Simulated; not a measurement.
The numbers below are computed, except where a source is named.
Gd, configuration [Kr] 4d10 4f7 5s2 5p5 5d1 6s2 7s1 (not the ground configuration). Code: a radial shooting solver on a logarithmic mesh with Libxc functionals. Model: scalar-relativistic Kohn-Sham, PBE, spin-unpolarised, spherical densities, point nucleus.

Local quantities along the radius. ELF = 1/(1 + alpha^2) is the electron localisation function; alpha = (tau - tau_W)/tau_unif compares the Pauli kinetic energy density with that of the uniform gas. tau is taken from the large components.

```
   r/bohr * ELF (the largest magnitude, 1, reaches the edge; | marks zero)
 0.002129 |                                                      *
 0.002518 |                                                      *
 0.002979 |                                                      *
 0.003524 |                                                      *
 0.004168 |                                                      *
 0.004931 |                                                      *
 0.005787 |                                                      *
 0.006845 |                                                      *
 0.008097 |                                                      *
 0.009579 |                                                     *
  0.01133 |                                                     *
   0.0134 |                                                   *
  0.01586 |                                                *
  0.01876 |                                         *
  0.02201 |                                *
  0.02604 |                      *
   0.0308 |                 *
  0.03644 |                  *
   0.0431 |                         *
  0.05099 |                                  *
  0.06031 |                                       *
  0.07135 |                                        *
  0.08372 |                                   *
  0.09904 |                         *
   0.1172 |                  *
   0.1386 |                    *
   0.1639 |                               *
   0.1939 |                                       *
   0.2294 |                                       *
   0.2714 |                             *
   0.3185 |              *
   0.3767 |             *
   0.4457 |                            *
   0.5272 |                                      *
   0.6236 |                                      *
   0.7377 |                              *
   0.8727 |                   *
    1.032 |                *
    1.211 |                      *
    1.433 |                            *
    1.695 |                          *
    2.005 |                *
    2.372 |         *
    2.806 |           *
    3.319 |                     *
    3.927 |                            *
    4.608 |           *
    5.451 |*
    6.448 |*
    7.628 |           *
    9.023 |                                                 *
    10.67 |                                                      *
    12.63 |                                                      *
    14.94 |                                                      *
    17.53 |                                                      *
    20.73 |                                                      *
```

On this mesh the ELF has minima near r = 0.031, 0.12, 0.38, 1.0, 2.4, 6.4 bohr, which separate the shells, and maxima near 0.071 (0.74), 0.23 (0.73), 0.53 (0.71), 1.4 (0.53), 3.9 (0.52).

Time and hardware: the calculation behind this took 0.22 s of wall time on one thread of Arm Neoverse N1. The host was shared, so the time is rough.
